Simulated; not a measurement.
Species: Te+. Configuration: [Kr] 4d10 5s2 5p3 (the NIST ground configuration).

Method: non-relativistic Kohn-Sham, exchange-only LDA, spin-polarised, spherical densities, point nucleus; open shells are filled with parallel spins first (spin-orbit coupling, left out, can overturn this in heavy ions); relativity is left out, which matters for an element this heavy; computed with a radial shooting solver on a logarithmic mesh with Libxc functionals.

Energy parts (hartree):
total: -6603.40053
kinetic: 6603.40053
electron-nucleus: -15681.90878
Hartree: 2635.49311
exchange: -160.38540

Orbitals (lengths in bohr, moments of r in powers of bohr; r(90%) holds 90 % of the orbital's charge):
| orbital | occ. | eigenvalue (hartree) | r(90%) |
|---|---|---|---|
| 1s up | 1 | -1116.055 | 0.0520 |
| 1s down | 1 | -1116.051 | 0.0520 |
| 2s up | 1 | -167.2638 | 0.194 |
| 2s down | 1 | -167.2623 | 0.194 |
| 2p up | 3 | -157.0495 | 0.174 |
| 2p down | 3 | -157.0469 | 0.174 |
| 3s up | 1 | -33.39180 | 0.493 |
| 3s down | 1 | -33.38867 | 0.493 |
| 3p up | 3 | -29.11472 | 0.490 |
| 3p down | 3 | -29.11133 | 0.489 |
| 3d up | 5 | -21.14087 | 0.467 |
| 3d down | 5 | -21.13780 | 0.467 |
| 4s up | 1 | -5.83846 | 1.15 |
| 4s down | 1 | -5.83102 | 1.15 |
| 4p up | 3 | -4.36669 | 1.22 |
| 4p down | 3 | -4.35801 | 1.22 |
| 4d up | 5 | -1.87930 | 1.49 |
| 4d down | 5 | -1.86349 | 1.47 |
| 5s up | 1 | -0.81253 | 3.09 |
| 5s down | 1 | -0.71446 | 3.07 |
| 5p up | 3 | -0.50396 | 3.71 |
| 5p down | 0 | -0.40080 | 3.81 |

The highest occupied level is 5p up at -13.713 eV. The density falls to 0.001 e/bohr^3 at r = 4.29 bohr. Virial ratio -V/T = 2.00000. Summed over all electrons, <r^2> = 50.82 bohr^2, which gives a Langevin (diamagnetic) susceptibility term of -40.3 x 10^-6 cm^3/mol.

The calculation behind this took 0.32 s (wall time) on one thread (processor not recorded).
